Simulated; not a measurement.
The numbers below are computed, except where a source is named.
Th V, configuration [Rn]. Level of theory: scalar-relativistic Kohn-Sham, r2SCAN, spin-polarised, spherical densities, finite nucleus; meta-GGA in the generalised Kohn-Sham scheme; Fermi nuclear charge, rms radius 5.7848 fm (a radial shooting solver on a logarithmic mesh with Libxc functionals).

Normalised radial functions P(r) = r R(r), r in bohr:

| r | 5d | 6s | 6p |
|---|---|---|---|
| 0.001163 | 0.0000 | 0.0680 | 0.0026 |
| 0.001551 | 0.0001 | 0.0808 | 0.0041 |
| 0.002086 | 0.0002 | 0.0950 | 0.0066 |
| 0.002782 | 0.0003 | 0.1085 | 0.0104 |
| 0.00374 | 0.0007 | 0.1203 | 0.0164 |
| 0.005029 | 0.0016 | 0.1266 | 0.0258 |
| 0.006707 | 0.0034 | 0.1229 | 0.0394 |
| 0.009017 | 0.0073 | 0.1032 | 0.0593 |
| 0.01203 | 0.0151 | 0.0629 | 0.0853 |
| 0.01617 | 0.0311 | -0.0026 | 0.1175 |
| 0.02174 | 0.0615 | -0.0859 | 0.1489 |
| 0.029 | 0.1138 | -0.1612 | 0.1654 |
| 0.03898 | 0.1991 | -0.1901 | 0.1458 |
| 0.05199 | 0.3111 | -0.1256 | 0.0697 |
| 0.0699 | 0.4251 | 0.0437 | -0.0653 |
| 0.09398 | 0.4592 | 0.2277 | -0.1985 |
| 0.1254 | 0.3107 | 0.2472 | -0.2139 |
| 0.1685 | -0.0713 | -0.0021 | -0.0312 |
| 0.2248 | -0.5079 | -0.3195 | 0.2365 |
| 0.3022 | -0.6525 | -0.3036 | 0.3042 |
| 0.4063 | -0.2189 | 0.1667 | -0.0115 |
| 0.5419 | 0.5588 | 0.5453 | -0.4123 |
| 0.7286 | 1.1442 | 0.2705 | -0.4085 |
| 0.9718 | 1.1314 | -0.4656 | 0.1124 |
| 1.307 | 0.6999 | -0.9622 | 0.7171 |
| 1.757 | 0.2791 | -0.8369 | 0.8865 |
| 2.343 | 0.0707 | -0.4211 | 0.6143 |
| 3.15 | 0.0094 | -0.1154 | 0.2444 |
| 4.201 | 0.0006 | -0.0158 | 0.0541 |
| 5.648 | 0.0000 | -0.0008 | 0.0053 |

5d: eigenvalue -125.61 eV, 2 radial nodes at r = 0.161, 0.443 bohr, <r> = 0.928 bohr, 90 % of the charge inside 1.35 bohr. 6s: eigenvalue -79.260 eV, 5 radial nodes at r = 0.0160, 0.0655, 0.168, 0.372, 0.816 bohr, <r> = 1.53 bohr, 90 % of the charge inside 2.16 bohr. 6p: eigenvalue -55.551 eV, 4 radial nodes at r = 0.0612, 0.174, 0.403, 0.924 bohr, <r> = 1.81 bohr, 90 % of the charge inside 2.56 bohr.

Run time: the calculation behind this took 0.33 s on one thread (processor not recorded).
